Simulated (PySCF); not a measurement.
C$_{5}$H$_{5}$In, charge -2, singlet, at the geometry of the source list (a state made from the parent by changing its charge) (core potentials on In); PySCF with DF-R2SCAN/def2-SV(P).

Here is a job for PySCF.
```python
from pyscf import gto, scf, dft

mol = gto.M(
    atom='''
In    1.501800    0.151700   -1.546400
C     0.369900   -1.040900    0.483500
C    -0.638200   -0.901100   -0.483900
C    -0.919200    0.469000   -0.623200
C    -0.083900    1.174800    0.257200
C     0.713800    0.241200    0.941200
H     0.727000   -1.974500    0.893000
H    -1.190700   -1.707400   -0.944100
H    -1.723600    0.891100   -1.207500
H    -0.135200    2.233100    0.466700
H     1.378200    0.463100    1.763700
''',
    basis='def2-sv(p)',
    ecp={'In': 'def2-sv(p)'},
    charge=-2,
    spin=0,
    verbose=4,
)

mf = dft.RKS(mol)
mf.xc = 'r2scan'
mf = mf.density_fit(auxbasis='def2-universal-jkfit')
mf.kernel()
```

Output, abridged:

```
PySCF version 2.14.0

[INPUT] verbose = 4
[INPUT] num. atoms = 11
[INPUT] num. electrons = 58
[INPUT] charge = -2
[INPUT] spin (= nelec alpha-beta = 2S) = 0
[INPUT] symmetry False subgroup None
[INPUT] Mole.unit = angstrom
[INPUT] Symbol           X                Y                Z      unit          X                Y                Z       unit  Magmom
[...]
nuclear repulsion = 294.312631062572
number of shells = 50
number of NR pGTOs = 201
number of NR cGTOs = 106
basis = def2-sv(p)
ecp = {'In': 'def2-sv(p)'}

******** <class 'pyscf.df.df_jk.DFRKS'> ********
method = DFRKS
initial guess = minao
damping factor = 0
level_shift factor = 0
DIIS = <class 'pyscf.scf.diis.CDIIS'>
diis_start_cycle = 1
diis_space = 8
diis_damp = 0
SCF conv_tol = 1e-09
SCF conv_tol_grad = None
SCF max_cycles = 50
direct_scf = False
XC library pyscf.dft.libxc version 7.1.2
    S. Lehtola, C. Steigemann, M. J. T. Oliveira, and M. A. L. Marques,  SoftwareX 7, 1–5 (2018)
XC functionals = r2scan
    J. W. Furness, A. D. Kaplan, J. Ning, J. P. Perdew, and J. Sun,  J. Phys. Chem. Lett. 11, 8208–8215 (2020)
    J. W. Furness, A. D. Kaplan, J. Ning, J. P. Perdew, and J. Sun,  J. Phys. Chem. Lett. 11, 9248–9248 (2020)
    J. W. Furness, A. D. Kaplan, J. Ning, J. P. Perdew, and J. Sun,  J. Phys. Chem. Lett. 11, 8208–8215 (2020)
    J. W. Furness, A. D. Kaplan, J. Ning, J. P. Perdew, and J. Sun,  J. Phys. Chem. Lett. 11, 9248–9248 (2020)
radial grids:
    Treutler-Ahlrichs [JCP 102, 346 (1995); DOI:10.1063/1.469408] (M4) radial grids

becke partition: Becke, JCP 88, 2547 (1988); DOI:10.1063/1.454033
pruning grids: <function nwchem_prune>
grids dens level: 3
symmetrized grids: False
atomic radii adjust function: <function treutler_atomic_radii_adjust>
small_rho_cutoff = 0
Set gradient conv threshold to 3.16228e-05
Initial guess from minao.
tot grids = 141504
init E= -363.189142544856

WARN: HOMO -0.505932187038851 == LUMO -0.505680614758441

cycle= 1 E= -381.198315064874  delta_E=  -18  |g|= 2.49  |ddm|= 13.5
[...]
cycle= 2 E= -331.327778096681  delta_E= 49.9  |g|= 6.83  |ddm|= 85.3
[...]
cycle= 3 E= -380.240763436469  delta_E= -48.9  |g|= 2.57  |ddm|= 85.6
[...]
cycle= 4 E= -382.858663113109  delta_E= -2.62  |g|= 1.08  |ddm|= 5.33
[...]
cycle= 5 E= -383.000772980055  delta_E= -0.142  |g|= 0.801  |ddm|= 3.91
[...]
cycle= 6 E= -383.163073036577  delta_E= -0.162  |g|= 0.439  |ddm|= 3.62
[...]
cycle= 7 E= -383.207632632613  delta_E= -0.0446  |g|= 0.222  |ddm|= 3.51
[...]
[...]

cycle= 23 E= -383.2210906213  delta_E= -0.00205  |g|= 0.0684  |ddm|= 0.248

WARN: HOMO 0.293690474210288 == LUMO 0.294310000769442

cycle= 24 E= -383.221066762214  delta_E= 2.39e-05  |g|= 0.0685  |ddm|= 0.113

WARN: HOMO 0.293705829802039 == LUMO 0.294248724380352

cycle= 25 E= -383.221328650845  delta_E= -0.000262  |g|= 0.0664  |ddm|= 3.81
[...]
cycle= 26 E= -383.220743162988  delta_E= 0.000585  |g|= 0.0747  |ddm|= 0.16
[...]
cycle= 27 E= -383.220810872009  delta_E= -6.77e-05  |g|= 0.0735  |ddm|= 0.0414
[...]
cycle= 28 E= -383.220452072124  delta_E= 0.000359  |g|= 0.0784  |ddm|= 0.0287
[...]
cycle= 29 E= -383.218436347437  delta_E= 0.00202  |g|= 0.101  |ddm|= 0.14
[...]
cycle= 30 E= -383.216794212162  delta_E= 0.00164  |g|= 0.116  |ddm|= 0.0936
[...]
cycle= 31 E= -383.216243473247  delta_E= 0.000551  |g|= 0.12  |ddm|= 3.72
[...]
cycle= 32 E= -383.21638557761  delta_E= -0.000142  |g|= 0.119  |ddm|= 0.00744
[...]
cycle= 33 E= -383.216519116266  delta_E= -0.000134  |g|= 0.118  |ddm|= 0.00726
[...]
cycle= 34 E= -383.219546613192  delta_E= -0.00303  |g|= 0.0881  |ddm|= 0.182
[...]
cycle= 35 E= -383.217034509498  delta_E= 0.00251  |g|= 0.114  |ddm|= 3.74
[...]
cycle= 36 E= -383.217293789848  delta_E= -0.000259  |g|= 0.112  |ddm|= 0.0162
[...]
cycle= 37 E= -383.217410530428  delta_E= -0.000117  |g|= 0.111  |ddm|= 0.00746
[...]
cycle= 38 E= -383.216124418437  delta_E= 0.00129  |g|= 0.122  |ddm|= 0.0687
[...]
cycle= 39 E= -383.216286139834  delta_E= -0.000162  |g|= 0.121  |ddm|= 0.00814
[...]
cycle= 40 E= -383.216339352844  delta_E= -5.32e-05  |g|= 0.12  |ddm|= 0.0113
[...]
cycle= 41 E= -383.218317312739  delta_E= -0.00198  |g|= 0.102  |ddm|= 0.11
[...]
cycle= 42 E= -383.216164589586  delta_E= 0.00215  |g|= 0.121  |ddm|= 3.72
[...]
cycle= 43 E= -383.216054374406  delta_E= 0.00011  |g|= 0.122  |ddm|= 0.00561
[...]
cycle= 44 E= -383.219101865595  delta_E= -0.00305  |g|= 0.0931  |ddm|= 0.183
[...]
cycle= 45 E= -383.220583664283  delta_E= -0.00148  |g|= 0.0755  |ddm|= 0.148
[...]
cycle= 46 E= -383.219362953586  delta_E= 0.00122  |g|= 0.0915  |ddm|= 3.77
[...]
cycle= 47 E= -383.219990628591  delta_E= -0.000628  |g|= 0.0842  |ddm|= 0.0471
[...]
cycle= 48 E= -383.220522383887  delta_E= -0.000532  |g|= 0.0778  |ddm|= 0.044
[...]
cycle= 49 E= -383.22002056829  delta_E= 0.000502  |g|= 0.0827  |ddm|= 3.78
[...]
cycle= 50 E= -383.21651152305  delta_E= 0.00351  |g|= 0.119  |ddm|= 3.74
SCF not converged.
SCF energy = -383.21651152305
```

Convergence was not reached.
